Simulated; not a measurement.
Series: M@E16 Frank-Kasper cages with 68 valence electrons. All species are isolated molecules in the gas phase. Each species was relaxed from one start; no search for lower structures was made at this level. Multiplicities of some members were assumed. In the def2 sets, heavy atoms carry core potentials.

The HOMO–LUMO gap from two functionals at the same geometries (PBE-D3(BJ)/def2-SVP), both: PBE-D3(BJ)/def2-SVPD and r2SCAN-D4/def2-SVPD.

```
species              r2SCAN-D4/def2-SVPD (eV)
-------------------  ------------------------
Ti@Si16 (Ti@Si16)                        2.59
Hf@Si16 (Hf@Si16)                        2.48
Nb@Si16+                                 2.70
Ta@Si16+ (Ta@Si16+)                      2.69
Hf@Ge16 (Hf@Ge16)                        2.27
Sc@Ge16- (Sc@Ge16-)                      2.10
```

What does PBE-D3(BJ)/def2-SVPD give for each?


- Ti@Si16 (Ti@Si16): 2.37
- Hf@Si16 (Hf@Si16): 2.32
- Nb@Si16+: 2.53
- Ta@Si16+ (Ta@Si16+): 2.52
- Hf@Ge16 (Hf@Ge16): 2.04
- Sc@Ge16- (Sc@Ge16-): 1.88
Over these rows, drawn at random from the members with no instability flagged (it was tested for open shells, ions and some series alone), PBE minus r2SCAN-D4: mean -0.20 eV, from -0.23 eV to -0.16 eV.
